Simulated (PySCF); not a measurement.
HCl$_{3}$HfO, triplet, at a GFN2-xTB geometry (such geometries of metal compounds can be far from the true shape) (the multiplicity is a formal guess) (core potentials on Hf). Base run: DF-B3LYP/def2-SV(P) (PySCF).

Input for PySCF:
```python
from pyscf import gto, scf, dft

mol = gto.Mole()
mol.atom = '''
    Hf   -0.253917    0.023804   -0.007038
    Cl    2.053705   -0.284852   -0.145681
    Cl    0.784120    0.821689    1.986196
    Cl   -0.681395   -0.857582   -2.040981
    O    -1.963154    0.438220    0.503379
    H    -2.672031    0.233031   -0.112376
'''
mol.basis = 'def2-sv(p)'
mol.ecp = {'Hf': 'def2-sv(p)'}
mol.charge = 0
mol.spin = 2
mol.verbose = 4
mol.build()

mf = dft.UKS(mol)
mf.xc = 'b3lyp'
mf = mf.density_fit(auxbasis='def2-universal-jkfit')
mf.kernel()
```

Each row names what was changed in the base input (with any setting that the change needs).

```csv
change,ΔE vs base (eV),<S^2>,SCF cycles,outcome
base,0.00,2.004,14,converged
reference = restricted open-shell,(withheld),2.000,14,converged
charge = 0; multiplicity = 7; reference = restricted open-shell,-,-,50,not converged
charge = -1; multiplicity = 2; reference = restricted open-shell,-4.13,0.750,11,converged
charge = 0; multiplicity = 7,-,-,50,not converged
charge = 1; multiplicity = 2,7.50,0.755,14,converged
charge = 0; multiplicity = 1,-1.57,0.000,12,converged
charge = -1; multiplicity = 2,-4.13,0.751,11,converged
charge = 0; multiplicity = 5; reference = restricted open-shell,(withheld),6.000,22,converged
charge = 0; multiplicity = 5,(withheld),(withheld),21,converged
charge = 1; multiplicity = 4,11.40,3.758,23,converged
charge = 2; multiplicity = 3; reference = restricted open-shell,24.05,2.000,22,converged
charge = 2; multiplicity = 3,24.14,2.019,19,converged
```

Task: Some entries are withheld; supply them.

Result: 
- reference = restricted open-shell, ΔE vs base (eV): 0.04
- charge = 0; multiplicity = 5; reference = restricted open-shell, ΔE vs base (eV): 6.32
- charge = 0; multiplicity = 5, ΔE vs base (eV): 6.46
- charge = 0; multiplicity = 5, <S^2>: 6.005

Open shells are given as the SCF converged; they aren't shown to be the lowest states, and a large step between rows can be another state. For the same state the unrestricted energy can't lie above the restricted open-shell one, so the unrestricted runs for the neutral quintet (6.46 against 6.32 eV) and the dication triplet (24.14 against 24.05 eV) converged on higher solutions, not the lowest of their spin.

All states are at the same geometry, so the differences are vertical. Another spin state of an ion may lie lower. Anions depend strongly on diffuse functions, and one that lies above the neutral species isn't bound at this level. A row whose <S^2> is well above S(S+1) is a mixture of spin states.
